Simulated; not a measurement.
Harmonic frequencies (cm⁻¹) at PBE0-D4/def2-TZVP from the program: 27, 44, 229, 263, 346, 553, 630, 638, 683, 830, 841, 936, 1532, 2325, 2422.

Each molecule was computed in one conformer, which needn't be the lowest.

**Question.** Which molecule is it?
A. `O=C=N[SiH](F)Cl`
B. `O[Si](Cl)(Cl)Cl`
C. `F[Si](Cl)(Cl)[GeH3]`
D. `N[Si](O)(F)Cl`

**Answer.** A.

Wall-clock times of runs on species here: PBE0-D4/def2-TZVP vibrational analysis (4 runs), 1.9 to 2.7 min each. They ran on 2 to 4 threads of AMD EPYC 7R43 or Arm Neoverse V2 (where recorded). Some shared hosts; development build.
